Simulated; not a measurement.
```yaml
crystal:
  periodic: [false, false, false]
  atoms:
    - {symbol: F, position_ang: [-1.375419, 1.022327, 2.637764]}
    - {symbol: Al, position_ang: [-0.736249, 0.489061, 1.220614]}
    - {symbol: C, position_ang: [0.791275, 0.404227, 0.119646]}
    - {symbol: Ge, position_ang: [-0.557003, -0.713864, -0.805897]}
    - {symbol: H, position_ang: [1.181491, 1.274665, -0.439686]}
    - {symbol: H, position_ang: [1.782823, -0.118208, 0.477976]}
    - {symbol: H, position_ang: [-0.948780, -0.190508, -2.171940]}
    - {symbol: H, position_ang: [-0.154627, -2.179068, -0.929800]}
basis:
  gaussian: {orbitals: STO-3G, final_grid: {core_spheres: 8, valence_spheres: 7, degree: 23}}
hamiltonian: {xc: {name: M06-2X}}
output: {forces: true}
```

```sh
$ dft run in.yaml --threads 2 --pin off --events-out ev --progress --plain --max-ram 4352MiB
```

Output, abridged:

```
Error: YAML parse error: error: line 14 column 19: hamiltonian.xc: no functional is named "M06-2X"; the names, which are not case-sensitive, are SVWN5, SPW92, PBE, PBE0, PBEsol, revPBE, revPBE0, RPBE, rPW86-PBE, HSE06, wPBEh, LC-wPBE, HISS, HF, BLYP, B3LYP, B3LYP5, BHLYP, CAM-B3LYP, r2SCAN, r2SCANh, r2SCAN0, r2SCAN50, B97, wB97, wB97X, wB97X-V, B97M-V, wB97M-V, B2PLYP, B2GP-PLYP, PBE0-DH, PBE-QIDH
12 | basis:
13 |   gaussian: {orbitals: STO-3G, final_grid: {core_spheres: 8, valence_spheres: 7, de…
14 | hamiltonian: {xc: {name: M06-2X}}
15 | output: {forces: true}
```

(1) Something in this input is off. What?

Results:

(1) The method's name isn't one that the program takes here. The program refused the input.

HSE06 is defined as in plane-wave codes.
